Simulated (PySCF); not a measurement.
Lowest triplet excitation (TDA) (eV) of eight silicon and germanium compounds: TDA-PBE beside TDA-B3LYP, computed with PySCF for isolated molecules in the bases named; differences from unrounded values. The eight are the first of their class met in an unordered collection, after screening for sound electronic states; none was chosen by its value. Each molecule has one DFT geometry for both levels.

| molecule | basis | TDA-B3LYP | TDA-PBE | difference |
|---|---|---|---|---|
| C2H4F2Si, SMILES F/C([SiH3])=C/F | def2-SVPD | 4.01 | 4.00 | -0.01 |
| C3H7ClSi, SMILES C(/Cl)=C\[SiH2]C | def2-SVPD | 4.03 | 4.01 | -0.01 |
| C2H13NSi3, SMILES C[SiH](C)N[SiH2][SiH3] | def2-SVPD | 5.21 | 4.73 | -0.48 |
| CH10O2Si3, SMILES C[Si@H](O)O[SiH2][SiH3] | def2-SVPD | 5.73 | 5.35 | -0.38 |
| CH8Cl2Si3, SMILES [SiH3][Si](C[SiH3])(Cl)Cl | def2-SVPD | 5.79 | 5.38 | -0.42 |
| ClH7OSi3, SMILES [SiH3]O[SiH2][SiH2]Cl | def2-SVPD | 4.97 | 4.49 | -0.47 |
| CH6ClFSi2, SMILES F[Si@H](Cl)C[SiH3] | def2-SVPD | 7.41 | 6.92 | -0.50 |
| C3H10OSi2, SMILES C=C[SiH2]CO[SiH3] | def2-SVPD | 4.27 | 4.29 | 0.02 |

TDA-PBE lies below TDA-B3LYP in 7 and above it in 1 of the eight; the mean signed difference is -0.28 and the largest -0.50 eV.
